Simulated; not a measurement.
Reactions of CClF₂GeN (`N#[C][Ge]([F])([F])[Cl]`).

Computed with an electronic-structure code on PBE0-D4/def2-TZVP structures; ΔE is electronic, products minus reactants. CBS: MP2 limit from def2 TZ/QZ plus the TZ coupled-cluster correction, frozen cores. This one scheme is used for every species. For Br, Ge outer-core shells are correlated without core-valence functions, which leaves a few kJ/mol of doubt a bond. Scalar relativity is left out up to krypton. Each species was taken in one conformer, which may not be the lowest.

(1) Order these by ΔE at CCSD(T)/CBS, lowest first. (Best estimate.)
A. `N#[C][Ge]([F])([F])[Cl]` + H–F → `[F][Ge]([F])([F])[Cl]` + `C#N`
B. `N#[C][Ge]([F])([F])[Cl]` + HBr → `[F][Ge]([F])([Cl])[Br]` + `C#N`
C. `N#[C][Ge]([F])([F])[Cl]` + `C=N` → `C=NC#N` + `[F][GeH]([F])[Cl]`
D. `N#[C][Ge]([F])([F])[Cl]` + `O=CO` → `N#COC=O` + `[F][GeH]([F])[Cl]`

Largest T1 diagnostic: 0.017, for `N#COC=O`.

## Answers

(1) B (-0.78 eV), A (-0.57 eV), C (+0.39 eV), D (+1.24 eV).

Wall-clock times of runs on species here: PBE0-D4/def2-TZVP vibrational analysis (11 runs), 1.2 to 63 s each. They ran on 2 to 4 threads of various AMD EPYC, Arm Neoverse and Intel Xeon processors (where recorded). Some shared hosts; development build.
